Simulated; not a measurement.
`COC[SiH2]O` → `[CH2][SiH2]O`• + `C[O]`•  (homolysis of the C–O bond)

Computed with an electronic-structure code on PBE0-D4/def2-TZVP structures; ΔE is electronic, products minus reactants. CCSD(T)/CBS is the MP2 limit (def2-TZVPP, def2-QZVPP) plus CCSD(T) − MP2 in def2-TZVPP, frozen cores. DFT in def2-TZVPP. Open shells (•) are unrestricted, without spin–orbit coupling. One conformer a species, not always the lowest.

```
        level  ΔE (eV)  difference from CCSD(T)/CBS
       B97M-V     3.33                        -0.31
      PBE0-D4     3.41                        -0.23
   r2SCAN0-D4     3.15                        -0.49
          PBE     3.40                        -0.24
       revPBE     3.08                        -0.56
      r2SCANh     3.16                        -0.48
      LC-ωPBE     3.37                        -0.27
 MP2/def2-SVP     3.82                         0.18
CCSD/def2-SVP     3.40                        -0.24
MP2/CBS(def2)     4.03                         0.39
  CCSD(T)/CBS     3.64                            0
```

Largest T1 diagnostic among the species: 0.019.

At CCSD(T), def2-SVP lies −0.13 eV from the extrapolated value and def2-TZVPP −0.12 eV: correlation converges slowly with the basis, and small sets miss more of it in the bonded molecule than in its fragments. From PBE to PBE0 (25 % exact exchange), in def2-TZVPP and without D4, ΔE moves by −0.08 eV: exact exchange takes away binding that semilocal exchange gives to molecules. In def2-TZVPP, CCSD(T) changes the Hartree–Fock value by +1.71 eV (the triples alone add +0.16 eV) and MP2 changes it by +2.10 eV; breaking electron pairs costs correlation energy, which Hartree–Fock lacks.

CCSD(T)/CBS has its own doubt, a few kJ/mol and more with outer-core shells, so smaller differences from it don't rank the levels.

Wall times of runs on species here (5 to 13 atoms): LC-wPBE/def2-TZVPP single point, 2.6 s on 4 threads; r2SCAN0-D4/def2-TZVPP single point (3 runs), 4.2 to 5.5 s each on 2 to 4 threads; MP2/def2-QZVPP single point (3 runs), 8 to 23 s each on 2 to 4 threads; CCSD(T)/def2-TZVPP single point (3 runs), 9.5 s to 3.3 min each on 2 to 4 threads. The processor was Arm Neoverse V2 (where recorded). Some hosts were shared, so the times are rough. The program was a development build.
